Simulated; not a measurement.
Fr I, configuration [Rn] 7s1. Calculated with a radial shooting solver on a logarithmic mesh with Libxc functionals: Dirac Kohn-Sham, exchange-only PBE, spin-unpolarised, spherical densities, finite nucleus; Fermi nuclear charge, rms radius 5.6951 fm.

Radial electron density D(r) = 4 pi r^2 rho(r):

```
   r/bohr * D(r) (the largest magnitude, 165, reaches the edge; | marks zero)
 0.002163 |              *
 0.003027 |                     *
 0.004202 |                             *
 0.005833 |                                     *
 0.008162 |                                          *
  0.01133 |                                          *
  0.01573 |                                       *
  0.02201 |                                      *
  0.03056 |                                             *
  0.04242 |                                                      *
  0.05936 |                                                  *
   0.0824 |                                           *
   0.1144 |                                                   *
   0.1601 |                                             *
   0.2222 |                              *
   0.3084 |                                    *
   0.4316 |                         *
   0.5992 |            *
   0.8318 |         *
    1.164 |    *
    1.616 |  *
    2.243 |*
    3.139 *
    4.357 *
    6.048 *
    8.464 *
    11.75 *
    16.31 *
```

D(r) has 4 maxima, at r = 0.00973, 0.0456, 0.127, 0.318 bohr, and minima at 0.0195, 0.0804, 0.228 bohr, inside which lie 2.04, 10.93, 30.10 electrons.

Timing: the calculation behind this took 0.23 s of wall time on one thread (processor not recorded).
